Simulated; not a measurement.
trans-[Co(NCS)2(acac)2]- (C12H14CoN2O4S2⁻). The state is a singlet with charge -1. Geometry PBE-D4/def2-SVP; atoms count from 1.

```csv
atom,x (Å),y (Å),z (Å)
C1,2.9454,-0.0075,-0.8779
C2,-2.9347,0.0010,0.8917
C3,-0.8181,-0.4783,-2.6597
C4,-1.1379,-1.4838,-3.7482
C5,-0.9131,0.9035,-2.9329
C6,-0.6319,1.9087,-1.9824
C7,-0.7713,3.3683,-2.3677
C8,0.8188,0.4796,2.6559
C9,1.1473,1.4855,3.7414
C10,0.9098,-0.9021,2.9304
C11,0.6312,-1.9072,1.9791
C12,0.7549,-3.3670,2.3689
Co13,0.0028,0.0007,-0.0025
N14,1.7956,0.0186,-0.5654
N15,-1.7901,-0.0173,0.5602
O16,-0.4736,-1.0055,-1.5529
O17,-0.2597,1.7242,-0.7786
O18,0.4792,1.0066,1.5474
O19,0.2646,-1.7225,0.7736
S20,4.5143,-0.0339,-1.3157
S21,-4.4975,0.0179,1.3514
H22,-1.4522,-1.0001,-4.6917
H23,-0.2441,-2.1129,-3.9367
H24,-1.9417,-2.1606,-3.3938
H25,-1.2253,1.2133,-3.9389
H26,-1.0851,3.4998,-3.4199
H27,0.1977,3.8821,-2.2038
H28,-1.5120,3.8520,-1.6987
H29,1.4376,1.0016,4.6924
H30,1.9720,2.1403,3.3936
H31,0.2661,2.1370,3.9123
H32,1.2173,-1.2119,3.9378
H33,1.0953,-3.4984,3.4128
H34,1.4663,-3.8681,1.6816
H35,-0.2281,-3.8636,2.2367
```

Single mean-field runs in def2-TZVP are fitted with def2-universal-jkfit. The restricted singlet is unstable towards broken spin symmetry in Hartree–Fock (as tested in another run); at PBE0-D4/def2-TZVP this wasn't settled.

(1) Estimate the Mulliken populations of the heavy atoms from the PBE0/def2-TZVP orbitals of the program.

(2) And the Mayer bond orders between heavy atoms (over 0.3)?

Results:

(1) 
| atom | charge (e) | d electrons |
| --- | --- | --- |
| C1 | 0.03 | – |
| C2 | 0.03 | – |
| C3 | 0.36 | – |
| C4 | -0.42 | – |
| C5 | -0.42 | – |
| C6 | 0.36 | – |
| C7 | -0.42 | – |
| C8 | 0.36 | – |
| C9 | -0.42 | – |
| C10 | -0.42 | – |
| C11 | 0.36 | – |
| C12 | -0.42 | – |
| Co13 | -0.11 | 7.37 |
| N14 | 0.10 | – |
| N15 | 0.10 | – |
| O16 | -0.26 | – |
| O17 | -0.26 | – |
| O18 | -0.26 | – |
| O19 | -0.26 | – |
| S20 | -0.41 | – |
| S21 | -0.41 | – |
Mulliken values depend strongly on the basis.

(2) Co13–N14 0.77 (1.88 Å); Co13–N15 0.77 (1.88 Å); Co13–O16 0.65 (1.91 Å); Co13–O17 0.65 (1.91 Å); Co13–O18 0.65 (1.91 Å); Co13–O19 0.65 (1.91 Å); C1–N14 2.30 (1.19 Å); C1–S20 1.84 (1.63 Å); C2–N15 2.30 (1.19 Å); C2–S21 1.84 (1.63 Å); C3–C4 0.95 (1.52 Å); C3–C5 1.36 (1.41 Å); C3–O16 1.53 (1.27 Å); C5–C6 1.36 (1.41 Å); C6–C7 0.95 (1.52 Å); C6–O17 1.53 (1.27 Å); C8–C9 0.95 (1.52 Å); C8–C10 1.36 (1.41 Å); C8–O18 1.53 (1.27 Å); C10–C11 1.36 (1.41 Å); C11–C12 0.95 (1.52 Å); C11–O19 1.53 (1.27 Å).
